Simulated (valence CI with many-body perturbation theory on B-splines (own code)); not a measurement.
## Fl LXV: key properties

Method: relativistic CI+MBPT: four valence electrons over a frozen Dirac-Fock core [Kr] 4d10, radial functions for each j: 7 s, 7 p, 7 d, 7 f, 4 g, 2 h, with the one-electron correlation potential Σ1 (screened to all orders), the two-electron term Σ2, the three-electron term Σ3, Breit, model QED; selected single and double excitations, second order for the rest, scaled by the run's own slope (own B-spline code, finite nucleus).

The last digits are not significant, and no measured levels were compared; by estimate large intervals hold to a few tenths of a per cent, small ones and those within an open d or f shell to about a per cent. The list stops below the first excitations out of the core. The start configuration was taken from a lighter ion of the sequence.

Levels are named by their leading jj configuration (3d3/2^4 stands for four electrons in 3d with j = 3/2), which in mixed levels can hold well under half, so a name can repeat and another be missing.

Rates and lifetimes use the calculated energies. Strong lines usually hold to 10 to 20 %, long lifetimes can be off by a factor of two.

Q: What is the ground level?

A: (4f5/2^4) J=4, composition 41 % 4f4 3H + 32 % 4f4 5I + 11 % 4f4 1G, g = 0.800.

Q: Name the longest-lived excited levels whose lifetime is computed, and their main decay.

A: (4f5/2^4) J=2 at 7.51 eV lives 21.9 s, mostly by E2 to (4f5/2^4) J=4; (4f5/2^3 4f7/2) J=8 at 51.64 eV lives 2.80 s, mostly by M1 to (4f5/2^3 4f7/2) J=7; (4f5/2^3 4f7/2) J=7 at 51.16 eV lives 484 ms, mostly by M1 to (4f5/2^3 4f7/2) J=6.

Q: How well does LS coupling describe the low levels?

A: Among the lowest 20 levels the leading LS term, summed over configurations, holds 39 % on average. For single configurations the figures are 39 % in LS and 98 % in jj coupling. Terms mix most in the J = 5 level at 58.14 eV, where the leading one holds 25 %.

Q: What is the ionisation energy?

A: 4291.6 eV.

Time and hardware: the calculation behind this took 85 s of wall time on one thread of Intel Xeon at 2.3 GHz. The host was shared with other jobs.
